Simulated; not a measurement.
Charge is removed step by step from the 7s1/2 level of neutral curium, starting from [Rn] 5f7 6d1 7s2. Calculated with a radial shooting solver on a logarithmic mesh with Libxc functionals: Dirac Kohn-Sham, PBE, spin-unpolarised, spherical densities, finite nucleus; open shells are shared between the two j in proportion to 2j + 1; Fermi nuclear charge, rms radius 5.8153 fm.

removed (e)	E - E(0) (eV)	eigenvalue (eV)	E minus straight line (eV)
0	0.000	-4.526	0.000
0.1	0.477	-5.026	-0.236
0.2	1.005	-5.535	-0.422
0.3	1.585	-6.052	-0.557
0.4	2.216	-6.577	-0.640
0.5	2.900	-7.110	-0.669
0.6	3.638	-7.649	-0.645
0.7	4.430	-8.196	-0.567
0.8	5.278	-8.749	-0.434
0.9	6.180	-9.308	-0.245
1	7.139	-9.873	0.000

Removing the whole electron costs 7.139 eV by Delta-SCF, against 4.526 eV from minus the eigenvalue at the starting occupation. Slater's transition state (half an electron removed) gives 7.110 eV. Integrating minus the eigenvalue over the occupation (Janak's theorem) gives 7.139 eV. The mean slope of the eigenvalue, de/dn, is 5.35 eV per electron.

Time and hardware: 11 timed runs behind this needed 0.29 to 0.3 s of wall time each (median 0.29 s), on one thread (processor not recorded).
